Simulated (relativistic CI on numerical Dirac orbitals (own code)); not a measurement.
## Energy levels of Db LXXXIII

These numbers are calculated, not measured: Dirac-Coulomb-Breit CI, orbitals from a KLI potential per configuration, model QED (radiative potential, 1s self-energy scaled to tabulated hydrogen-like ionisation energies), unscaled Slater integrals (own radial code, finite nucleus).

Configuration list (outside the closed core [Ne]): 3s2 3p6 3d5, 3s2 3p5 3d6, 3s2 3p4 3d7, 3s 3p6 3d6, 3p6 3d7, 3s 3p5 3d7, 3s2 3p6 3d4 4s, 3s2 3p6 3d4 4p, 3s2 3p4 3d6 4s, 3s2 3p6 3d4 4d, 3s2 3p5 3d5 4s, 3s2 3p6 3d4 4f, 3s2 3p4 3d6 4p, 3s2 3p6 3d3 4s2, 3s2 3p5 3d5 4p, 3s 3p5 3d6 4s, 3s2 3p6 3d3 4s 4p, 3s 3p5 3d6 4p, 3s2 3p6 3d4 5s, 3s2 3p5 3d4 4s2, 3p6 3d6 4s, 3p6 3d5 4s2. Levels of other configurations are missing.

The lowest level is 3s2 3p6 3d5 2D_5/2, with 29 % of that term; Hund's rules for 3s2 3p6 3d5 give 6S with J = 5/2, of which the calculation keeps J, while another term leads.

| No. | Configuration | Term | J | E (Ry) | % | Landé g | Lifetime (s) |
| --- | --- | --- | --- | --- | --- | --- | --- |
| 1 | 3s2 3p6 3d5 | 2D | 5/2 | 0.0000 | 29 | 1.196 |  |
| 2 | 3s2 3p6 3d5 | 6S | 5/2 | 25.6679 | 27 | 1.289 | 1.65e-09 |
| 3 | 3s2 3p6 3d5 | 2H | 11/2 | 26.7522 | 48 | 1.070 |  |
| 4 | 3s2 3p6 3d5 | 4G | 7/2 | 26.8131 | 29 | 1.147 | 4.06e-09 |
| 5 | 3s2 3p6 3d5 | 4D | 3/2 | 27.1909 | 36 | 1.077 | 1.95e-09 |
| 6 | 3s2 3p6 3d5 | 2G | 9/2 | 27.6082 | 39 | 1.108 | 5.71e-06 |
| 7 | 3s2 3p6 3d5 | 2D | 5/2 | 28.1882 | 44 | 1.104 | 2.71e-07 |
| 8 | 3s2 3p6 3d5 | 2F | 7/2 | 28.6403 | 38 | 1.041 | 6.02e-08 |
| 9 | 3s2 3p6 3d5 | 2S | 1/2 | 28.9852 | 38 | 1.654 | 1.49e-06 |
| 10 | 3s2 3p6 3d5 | 2D | 3/2 | 31.1046 | 69 | 0.803 | 4.87e-08 |
| 11 | 3s2 3p6 3d5 | 6S | 5/2 | 52.3892 | 41 | 1.327 | 9.38e-10 |
| 12 | 3s2 3p6 3d5 | 4G | 11/2 | 53.2086 | 52 | 1.078 | 2.37e-09 |
| 13 | 3s2 3p6 3d5 | 4D | 7/2 | 53.3815 | 52 | 1.194 | 1.59e-09 |
| 14 | 3s2 3p6 3d5 | 4G | 9/2 | 53.5168 | 66 | 1.125 | 2.37e-09 |
| 15 | 3s2 3p6 3d5 | 2I | 13/2 | 53.6086 | 100 | 1.050 | 1.28e-08 |
| 16 | 3s2 3p6 3d5 | 4D | 1/2 | 54.4227 | 80 | 0.375 | 1.26e-09 |
| 17 | 3s2 3p6 3d5 | 4P | 3/2 | 54.4846 | 54 | 1.137 | 1.06e-09 |
| 18 | 3s2 3p6 3d5 | 2F | 5/2 | 54.5016 | 43 | 1.010 | 1.79e-09 |
| 19 | 3s2 3p6 3d5 | 2H | 9/2 | 55.0053 | 54 | 1.077 | 1.76e-09 |
| 20 | 3s2 3p6 3d5 | 2G | 7/2 | 55.2735 | 61 | 0.963 | 5.07e-09 |
| 21 | 3s2 3p6 3d5 | 2D | 3/2 | 55.5883 | 80 | 0.850 | 4.04e-09 |
| 22 | 3s2 3p6 3d5 | 4F | 5/2 | 55.7364 | 66 | 1.036 | 1.50e-09 |
| 23 | 3s2 3p6 3d5 | 2G | 7/2 | 56.3613 | 50 | 1.008 | 3.38e-09 |
| 24 | 3s2 3p6 3d5 | 4P | 1/2 | 56.4901 | 52 | 1.714 | 2.31e-09 |
| 25 | 3s2 3p6 3d5 | 2G | 9/2 | 57.4168 | 82 | 1.092 | 6.11e-09 |
| 26 | 3s2 3p6 3d5 | 2P | 3/2 | 59.3584 | 74 | 1.159 | 6.09e-09 |
| 27 | 3s2 3p6 3d5 | 2D | 5/2 | 59.9270 | 83 | 1.158 | 4.37e-09 |
| 28 | 3p5 3d6(3F) | 4G° | 11/2 | 63.0312 | 44 | 1.228 | 1.63e-11 |
| 29 | 3p5 3d6(1D) | 2D° | 5/2 | 64.0801 | 32 | 1.210 | 1.33e-11 |
| 30 | 3p5 3d6(3F) | 4F° | 9/2 | 64.2326 | 39 | 1.212 | 1.52e-11 |

Energies count from the lowest computed level; ° marks odd parity; lifetimes are radiative, by E1, M1, E2, M2 decay to levels of this space only; some are left blank where a channel outside the calculation adds to the decay or the decay crosses a small, uncertain gap. Percentages are summed over parent terms; the parents shown are those of the largest component, closed shells are left out there.

The mean weight of the leading LS term, summed over parents, in these 30 levels is 53 %, and that of the leading jj configuration (from the same eigenvectors) 100 %, so jj coupling describes them better and the LS labels are nominal.

At this charge energies of transitions that change n are usually good to better than 1 %, and those within a shell (Δn = 0) to a few per cent.

LS names give the leading component of a level, which can be under half, so a name can repeat, a term be missing and a line seem to break the LS rules.

Time and hardware: the calculation behind this took 18 s on one thread (processor not recorded).
